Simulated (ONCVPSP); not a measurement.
lead: ONCV pseudisation with PBE, scalar-relativistic reference atom.

lead, optimised norm-conserving Vanderbilt (ONCV), made with ONCVPSP 4.0.1 (PBE, scalar-relativistic). Core [Xe] 4f14 5d10, reference 6s2 6p2. Waves: 6s: rc 1.55 bohr, ncon 4, nbas 9, qcut 4.4 1/bohr, 2 projectors, debl 3.3 Ha; 6p: rc 1.50 bohr, ncon 4, nbas 8, qcut 4.8 1/bohr, local; d scattering state at 0.41 Ha: rc 1.50 bohr, ncon 4, nbas 8, qcut 7.3 1/bohr, 2 projectors, debl 2 Ha. Local part: the p channel. Core correction: none.

Q: Does this generation succeed?

A: No. ONCVPSP 4.0.1 stopped with "optimize: ERROR ps0norm > uunorm, code will stop": the continuity conditions at rc already need more norm inside rc than the all-electron wave has, so norm conservation cannot be met. It happened in the s channel.

Timing: the ONCVPSP run behind this lasted 0.47 s of wall time on one thread (processor not recorded).
